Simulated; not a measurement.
Reaction (redistribution): `O[Si](Cl)(Cl)O[SiH3]` + `C=C[SiH2][SiH2]O` → `C=C[Si](O)(Cl)Cl` + `O[SiH2][SiH2]O[SiH3]`

Computed with an electronic-structure code on PBE0-D4/def2-TZVP structures; ΔE is electronic, products minus reactants. CCSD(T)/CBS adds triple-zeta CCSD(T) − MP2 to the extrapolated MP2 energy (def2 sets, frozen cores). DFT in def2-TZVPP. B3LYP here is the variant with VWN-RPA as its local correlation; programs differ in this. Each species was taken in one conformer, which may not be the lowest.

```
             level  ΔE (kcal/mol)  difference from CCSD(T)/CBS
         r2SCAN-D4            5.0                          0.0
           PBE0-D4            4.9                         -0.1
          B3LYP-D4            4.2                         -0.8
           ωB97X-V            4.6                         -0.4
           ωB97M-V            4.7                         -0.3
            r2SCAN            5.1                          0.1
     HF/def2-TZVPP            6.0                          1.0
SCS-MP2/def2-TZVPP            4.9                         -0.1
      HF/CBS(def2)            6.1                          1.1
    CCSD/CBS(def2)            5.2                          0.2
       CCSD(T)/CBS            5.0                            0
```

Largest T1 diagnostic among the species: 0.012.

In def2-TZVPP, CCSD(T) changes the Hartree–Fock value by −0.8 kcal/mol (the triples alone add −0.2 kcal/mol) and MP2 changes it by −0.9 kcal/mol.

CCSD(T)/CBS has its own doubt, a few kJ/mol and more with outer-core shells, so smaller differences from it don't rank the levels.

Wall-clock times of runs on species here (10 to 13 atoms): PBE0-D4/def2-TZVPP single point (4 runs), 2.2 to 12 s each on 2 to 4 threads, plus one NVIDIA H100 GPU for 2 of the runs; PBE0-D4/def2-TZVP vibrational analysis (2 runs), 77 s to 4 min each on 2 to 4 threads, plus one NVIDIA H100 GPU for one of the runs. They ran on various AMD EPYC, Arm Neoverse and Intel Xeon processors. The hosts and some GPUs were shared, so the times are rough. The program was a development build.
